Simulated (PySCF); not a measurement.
Isomers of C3H7NSi.

All values: PBE0/pcSseg-1 (PySCF) at GFN2-xTB geometries, gas phase, one conformer each.

**Question.** Rank by LUMO energy, highest first.
A. `[H]/[N:5]=[CH:4]/[C:2](=[CH2:1])[SiH3:3]` with C1–C2–C4–N5 180°
B. `[CH2:1]=[N:2][SiH:3]1[CH2:4][CH2:5]1` with C1–N2–Si3–C4 155°
C. `[SiH3:1][CH2:2][C@H:3]1[CH:4]=[N:5]1` with Si1–C2–C3–C4 -34°
D. `C[C@H]([SiH3])C#N`
E. `[CH2:1]=[CH:2][SiH2:3][N:4]=[CH2:5]` with C1–C2–Si3–N4 133°, C2–Si3–N4–C5 -122°
F. `[CH3:1][CH2:2][SiH2:3][C:4]#[N:5]` with C1–C2–Si3–C4 58°

**Answer.** D (0.10 eV), F (-0.36 eV), C (-0.66 eV), E (-0.83 eV), B (-0.97 eV), A (-1.40 eV).

**Question.** Rank by HOMO–LUMO gap, highest first.
A. `[CH2:1]=[N:2][SiH:3]1[CH2:4][CH2:5]1` with C1–N2–Si3–C4 155°
B. `[CH3:1][CH2:2][SiH2:3][C:4]#[N:5]` with C1–C2–Si3–C4 58°
C. `[H]/[N:1]=[CH:2]\[C@@H:3]1[CH2:4][SiH2:5]1` with N1–C2–C3–C4 -160°
D. `[SiH3:1][NH:2][CH:3]1[CH:4]=[CH:5]1` with Si1–N2–C3–C4 -117°
E. `[CH2:1]=[CH:2][SiH2:3][N:4]=[CH2:5]` with C1–C2–Si3–N4 133°, C2–Si3–N4–C5 -122°
F. `[SiH3:1][CH2:2][C@H:3]1[CH:4]=[N:5]1` with Si1–C2–C3–C4 -34°

**Answer.** B (8.71 eV), F (6.95 eV), C (6.41 eV), D (6.28 eV), E (6.08 eV), A (5.46 eV).

**Question.** Rank by the highest Hirshfeld charge on any atom, lowest value first.
A. `[H]/[N:1]=[CH:2]\[C@@H:3]1[CH2:4][SiH2:5]1` with N1–C2–C3–C4 -160°
B. `[CH2:1]=[N:2][SiH:3]1[CH2:4][CH2:5]1` with C1–N2–Si3–C4 155°
C. `[CH2:1]=[CH:2][SiH2:3][N:4]=[CH2:5]` with C1–C2–Si3–N4 133°, C2–Si3–N4–C5 -122°
D. `[H]/[N:5]=[CH:4]/[C:2](=[CH2:1])[SiH3:3]` with C1–C2–C4–N5 180°
E. `[CH3:1][CH2:2][SiH2:3][C:4]#[N:5]` with C1–C2–Si3–C4 58°
F. `[SiH3:1][CH2:2][C@H:3]1[CH:4]=[N:5]1` with Si1–C2–C3–C4 -34°

**Answer.** D (+0.287 e), F (+0.303 e), A (+0.319 e), B (+0.339 e), C (+0.362 e), E (+0.394 e).

All values together:

| SMILES | μ (D) | HOMO (eV) | LUMO (eV) | lowest IAO charge (e) | highest IAO charge (e) | lowest Hirshfeld charge (e) | highest Hirshfeld charge (e) |
| --- | --- | --- | --- | --- | --- | --- | --- |
| C=N[SiH]1CC1 | 1.63 | -6.43 | -0.97 | -0.517 (C) | +0.872 (Si) | -0.221 (N) | +0.339 (Si) |
| [H]/N=C\[C@@H]1C[SiH2]1 | 3.21 | -6.83 | -0.41 | -0.519 (C) | +0.639 (Si) | -0.258 (N) | +0.319 (Si) |
| C[C@H]([SiH3])C#N | 4.03 | -8.68 | 0.10 | -0.405 (C) | +0.629 (Si) | -0.240 (N) | +0.340 (Si) |
| C=C[SiH2]N=C | 1.31 | -6.92 | -0.83 | -0.517 (N) | +0.889 (Si) | -0.231 (N) | +0.362 (Si) |
| [SiH3]C[C@H]1C=N1 | 2.23 | -7.62 | -0.66 | -0.555 (C) | +0.591 (Si) | -0.165 (C) | +0.303 (Si) |
| CC[SiH2]C#N | 3.99 | -9.07 | -0.36 | -0.528 (C) | +0.758 (Si) | -0.202 (N) | +0.394 (Si) |
| [SiH3]NC1C=C1 | 1.31 | -6.30 | -0.03 | -0.677 (N) | +0.748 (Si) | -0.251 (N) | +0.340 (Si) |
| [H]/N=C/C(=C)[SiH3] | 2.34 | -7.77 | -1.40 | -0.432 (N) | +0.604 (Si) | -0.195 (N) | +0.287 (Si) |

Conformers: `[CH2:1]=[N:2][SiH:3]1[CH2:4][CH2:5]1` with C1–N2–Si3–C4 155°; `[H]/[N:1]=[CH:2]\[C@@H:3]1[CH2:4][SiH2:5]1` with N1–C2–C3–C4 -160°; `[CH2:1]=[CH:2][SiH2:3][N:4]=[CH2:5]` with C1–C2–Si3–N4 133°, C2–Si3–N4–C5 -122°; `[SiH3:1][CH2:2][C@H:3]1[CH:4]=[N:5]1` with Si1–C2–C3–C4 -34°; `[CH3:1][CH2:2][SiH2:3][C:4]#[N:5]` with C1–C2–Si3–C4 58°; `[SiH3:1][NH:2][CH:3]1[CH:4]=[CH:5]1` with Si1–N2–C3–C4 -117°; `[H]/[N:5]=[CH:4]/[C:2](=[CH2:1])[SiH3:3]` with C1–C2–C4–N5 180°.

Cost: 8 timed runs behind this (PBE0/pcSseg-1 NMR shielding; inputs of 12 atoms) took 14 to 38 s of wall time each (median 22 s), on one thread of various Arm Neoverse and Intel Xeon processors (where recorded). Some hosts were shared, so the times are rough.
